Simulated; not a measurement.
Reactions of `O[SiH2][Si](O)(F)F`.

Gas-phase electronic energies from the program, PBE0-D4/def2-TZVP geometries. CCSD(T)/CBS adds triple-zeta CCSD(T) − MP2 to the extrapolated MP2 energy (def2 sets, frozen cores). This one scheme is used for every species. DFT in def2-TZVPP. B3LYP here is the variant with VWN-RPA as its local correlation; programs differ in this. Open shells (•) are unrestricted, without spin–orbit coupling. For Ga, Ge, Se outer-core shells are correlated without core-valence functions, which leaves a few kJ/mol of doubt a bond. Scalar relativity is left out up to krypton. One conformer a species, not always the lowest.

```json
{"reaction": "`O[SiH2][Si](O)(F)F` + CH₃NH₂ → `NC[SiH2]O` + `O[SiH](F)F`", "B3LYP-D4 (eV)": "-0.11", "PBE0-D4 (eV)": "-0.08", "PBE-D4 (eV)": "-0.03", "r2SCAN-D4 (eV)": "-0.14"}
{"reaction": "`O[SiH2][Si](O)(F)F` + `O[SiH]1C=C1` → `O[SiH2]O[SiH]1C=C1` + `O[SiH](F)F`", "B3LYP-D4 (eV)": "-1.45", "PBE0-D4 (eV)": "-1.31", "PBE-D4 (eV)": "-1.19", "r2SCAN-D4 (eV)": "-1.44"}
{"reaction": "`O[SiH2][Si](O)(F)F` + `C[SeH]` → `C[Se][SiH2]O` + `O[SiH](F)F`", "B3LYP-D4 (eV)": "-0.82", "PBE0-D4 (eV)": "-0.81", "PBE-D4 (eV)": "-0.75", "r2SCAN-D4 (eV)": "-0.87"}
{"reaction": "`O[SiH2][Si](O)(F)F` + `S[SiH](Cl)Cl` → `O[SiH2]S[SiH](Cl)Cl` + `O[SiH](F)F`", "B3LYP-D4 (eV)": "-0.99", "PBE0-D4 (eV)": "-0.98", "PBE-D4 (eV)": "-0.92", "r2SCAN-D4 (eV)": "-1.04"}
{"reaction": "`O[SiH2][Si](O)(F)F` + `C[O][AlH][Cl]` → `CO[Si](O)(F)F` + `O[SiH2][AlH][Cl]`", "B3LYP-D4 (eV)": "0.21", "PBE0-D4 (eV)": "0.13", "PBE-D4 (eV)": "0.20", "r2SCAN-D4 (eV)": "0.15"}
{"reaction": "`O[SiH2][Si](O)(F)F` + `C[O][GeH2][OH]` → `O[SiH2][O][GeH2][OH]` + `C[Si](O)(F)F`", "B3LYP-D4 (eV)": "-2.64", "PBE0-D4 (eV)": "-2.58", "PBE-D4 (eV)": "-2.44", "r2SCAN-D4 (eV)": "-2.72"}
{"reaction": "`O[SiH2][Si](O)(F)F` + `[NH2][GaH][OH]` → `[NH2][GaH][O][SiH2]O` + `O[SiH](F)F`", "B3LYP-D4 (eV)": "-1.59", "PBE0-D4 (eV)": "-1.45", "PBE-D4 (eV)": "-1.34", "r2SCAN-D4 (eV)": "-1.58"}
{"reaction": "`O[SiH2][Si](O)(F)F` + `C[NH][ZnH]` → `O[SiH2][NH][ZnH]` + `C[Si](O)(F)F`", "B3LYP-D4 (eV)": "-2.11", "PBE0-D4 (eV)": "-2.10", "PBE-D4 (eV)": "-1.95", "r2SCAN-D4 (eV)": "-2.25"}
{"reaction": "`O[SiH2][Si](O)(F)F` + `[SiH3]`• → `O[SiH][Si](O)(F)F`• + SiH₄", "B3LYP-D4 (eV)": "-0.15", "PBE0-D4 (eV)": "-0.13", "PBE-D4 (eV)": "-0.18", "r2SCAN-D4 (eV)": "-0.14"}
{"reaction": "`O[SiH2][Si](O)(F)F` + CH₄ → `C[Si](O)(F)F` + `O[SiH3]`", "B3LYP-D4 (eV)": "-0.21", "PBE0-D4 (eV)": "-0.19", "PBE-D4 (eV)": "-0.11", "r2SCAN-D4 (eV)": "-0.25"}
```

Question: Give the CCSD(T)/CBS values in the same order. (Estimate.)

Answer: Computed: -0.19, -1.52, -0.92, -1.07, 0.13, -2.78, -1.64, -2.28, -0.10, -0.29 eV.

Largest T1 diagnostic: 0.015, for `C[NH][ZnH]`.

Wall-clock times of runs on species here (4 to 12 atoms): PBE-D4/def2-TZVPP single point (25 runs), 0.3 to 6.5 s each on 2 to 4 threads, plus one NVIDIA H100 GPU for one of the runs; B3LYP-D4/def2-TZVPP single point (25 runs), 0.4 to 11 s each on 2 to 4 threads, plus one NVIDIA H100 GPU for one of the runs; PBE0-D4/def2-TZVP relaxation (25 runs), 0.85 to 95 s each on 2 to 4 threads, plus one NVIDIA H100 GPU for 3 of the runs; PBE0-D4/def2-TZVP vibrational analysis (17 runs), 1.7 s to 2.5 min each on 2 to 4 threads. They ran on various AMD EPYC, Arm Neoverse and Intel Xeon processors (where recorded). Some hosts and some GPUs were shared, so the times are rough. The program was a development build.
